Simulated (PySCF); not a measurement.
Choosing a molecule for a target property.

Each SMILES stands for a single optimised conformer of the isolated species, non-relativistic unless stated; the electronic structure was computed with PySCF and density fitting.

The conformers computed, where there is a choice (atom-mapped SMILES and torsion angles):
- `[CH3:1][CH2:2][O:3][SiH2:4][O:5][C@@H:6]1[CH2:7][C@H:8]([F:9])[O:10]1`: C1–C2–O3–Si4 -56°, C2–O3–Si4–O5 -170°, O3–Si4–O5–C6 -175°, Si4–O5–C6–C7 83°
- `[N:1]#[C:2][CH2:3][CH2:4][SiH2:5][O:6][C@:7]12[CH2:8][C@H:9]1[CH2:10]2`: C2–C3–C4–Si5 180°, C3–C4–Si5–O6 -57°, C4–Si5–O6–C7 -175°, Si5–O6–C7–C8 143°
- `[CH2:1]=[CH:2][C@@:3]([CH:4]=[O:5])([CH2:6][SiH3:7])[CH2:8][C:9]#[N:10]`: C1–C2–C3–C4 -90°, C2–C3–C4–O5 -97°, C2–C3–C6–Si7 67°, C2–C3–C8–C9 -174°
- `[CH2:1]=[CH:2]/[C:3]([SiH2:4][CH3:5])=[C:6](/[C:7]#[N:8])[O:9][CH3:10]`: C1–C2–C3–Si4 5°, C2–C3–Si4–C5 -78°, C3–C6–O9–C10 180°
- `[N:1]#[C:2]/[C:3]([SiH3:4])=[C:5](\[SiH2:6][F:7])[CH:8]([F:9])[F:10]`: C3–C5–Si6–F7 -163°, C3–C5–C8–F9 38°

(1) Wanted: HOMO–LUMO gap above 8 eV (PBE0/pcSseg-1) and smallest rotational constant below 0.55 GHz (GFN2-xTB), at GFN2-xTB geometries. Which candidate meets both?
A. `CCO[SiH2]O[C@@H]1C[C@H](F)O1`
B. `N#CCC[SiH2]O[C@]12C[C@H]1C2`
C. `C(#N)/C(=C(\[SiH2]C)C=C)OC`
D. `C=C[C@@](C=O)(C[SiH3])CC#N`

(2) Wanted: dipole moment between 3 D and 4.7 D (PBE0/pcSseg-1) and HOMO energy above -7 eV (PBE0/pcSseg-1), at GFN2-xTB geometries. Which candidate meets both?
A. `N#CCC[SiH2]O[C@]12C[C@H]1C2`
B. `CCO[SiH2]O[C@@H]1C[C@H](F)O1`
C. `C=C[C@@](C=O)(C[SiH3])CC#N`
D. `C(#N)/C(=C(/C(F)F)[SiH2]F)[SiH3]`

Results:

(1) A. Computed values:
```csv
species,HOMO–LUMO gap,smallest rotational constant
C(#N)/C(=C(\[SiH2]C)C=C)OC,4.71 eV,0.591 GHz
C=C[C@@](C=O)(C[SiH3])CC#N,6.21 eV,0.686 GHz
N#CCC[SiH2]O[C@]12C[C@H]1C2,7.03 eV,0.421 GHz
CCO[SiH2]O[C@@H]1C[C@H](F)O1,8.93 eV,0.506 GHz
```

(2) A. Computed values:
| species | dipole moment | HOMO energy |
| --- | --- | --- |
| CCO[SiH2]O[C@@H]1C[C@H](F)O1 | 1.00 D | -7.95 eV |
| C(#N)/C(=C(/C(F)F)[SiH2]F)[SiH3] | 1.40 D | -8.76 eV |
| N#CCC[SiH2]O[C@]12C[C@H]1C2 | 4.39 D | -6.81 eV |
| C=C[C@@](C=O)(C[SiH3])CC#N | 5.06 D | -7.67 eV |

Timing: 5 timed runs behind this (PBE0/pcSseg-1 NMR shielding; inputs of 16 to 21 atoms) took 47 s to 2 min of wall time each (median 87 s), on one thread of various Arm Neoverse processors. The hosts were shared with other jobs.
